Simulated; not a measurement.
CH3F2In (`[CH3][In]([F])[F]`). The species carries charge 0 and has multiplicity 1. In takes the def2 core potential.

Z-matrix (Å, degrees):
```
C
In 1 2.117
H 1 1.088 2 109.2
H 1 1.089 2 108.9 3 120.8
H 1 1.089 2 108.7 3 -120.1
F 2 1.943 1 126.8 3 -169.7
F 2 1.943 1 126.7 3 10.4
```

(1) What are the harmonic wavenumbers in cm⁻¹ at PBE0-D4/def2-TZVP (finite differences of forces, unscaled)? (Best estimate.)

## Answers

(1) The program gave: 10i, 92, 131, 152, 520, 589, 605, 748, 768, 1202, 1448, 1449, 3081, 3180, 3193.

Wall time of a run on this molecule: PBE0-D4/def2-TZVP vibrational analysis, 59 s. It ran on 4 threads of Arm Neoverse V1. Shared host; development build.
